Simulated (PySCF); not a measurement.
Here is a job for PySCF.
```python
from pyscf import gto, scf, dft

mol = gto.M(
    atom='''
C    -1.289866    1.206004   -0.528340
C    -0.646361   -0.013540    0.007972
C    -1.458094   -1.142144    0.508639
C     0.779668   -0.116183    0.048875
O     1.409551   -1.075372    0.470310
O     1.421954    0.981732   -0.437722
H    -0.972607    1.380665   -1.558341
H    -0.967686    2.083983    0.035057
H    -2.372963    1.128346   -0.490717
H    -0.809047   -1.940540    0.859042
H    -2.106386   -0.815473    1.324863
H    -2.111340   -1.523582   -0.279391
H     2.375919    0.830898   -0.374091
''',
    basis='6-31g',
    charge=0,
    spin=1,
    verbose=4,
)

mf = dft.UKS(mol)
mf.xc = 'blyp'
mf.kernel()
```

Task: What dipole moment does PySCF with BLYP/6-31G give?

Result: 2.01 D

Task: What <S^2> does BLYP/6-31G give?

Result: 0.754

Task: What is the computed number of basis functions (BLYP/6-31G)?

Result: 68

Task: Estimate the HOMO energy that BLYP/6-31G returns for this input.

Result: -4.56 eV

Task: What total energy does BLYP/6-31G give?

Result: -306.8630 Eh

Task: Estimate the Mulliken (on the basis functions themselves) charges in atom order that BLYP/6-31G returns for this input.

Result: C1 -0.43, C2 0.18, C3 -0.45, C4 0.32, O5 -0.37, O6 -0.51, H7 0.16, H8 0.16, H9 0.13, H10 0.17, H11 0.14, H12 0.14, H13 0.36

These values belong to the state on which the SCF converged, which isn't shown to be the lowest.
